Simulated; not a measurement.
Starting geometry of a relaxation: Pb2Br2, start arrangement: one intended bridge.

```xyz
4

Pb    -0.2860     0.0000    -2.4036
Pb    -0.2860     0.0000     0.5164
Br    -1.6160     0.0000     2.8306
Br     2.1881     0.0000    -0.9436
```
Charge 0, spin multiplicity 1.

Method: PBE0-D3(BJ)/def2-TZVP with def2 ECPs, restricted.

After 19 energy evaluations the energy has fallen by 47.3 kcal/mol and the atoms rearrange to a network that is three-dimensional, 5 bonds (2 Br with 2 neighbours, 2 Pb with 3 neighbours). Against the start: Newly counted as bonds: Pb1–Br3 (5.40 → 2.85 Å). The end point (C2v): minimum.

Final geometry:
```xyz
4

Pb    -0.8955     0.2339    -1.3989
Pb     0.5888     1.2191     0.9895
Br    -1.4260    -0.7774     1.2078
Br     1.7328    -0.6756    -0.7986
```

The run left the plane of its flat start without a push: numerical noise or an electronic solution of lower symmetry broke it. Spin–orbit coupling is left out, which matters for heavy atoms. Bonds are judged by distance (1.2 times the sum of covalent radii, 1.32 for bridging hydrogen, 1.5 where pieces are held stiffly; atoms across a flat four-ring of two O, N, S or halogen bridges, and doubly bridged s-block atoms, are not joined).
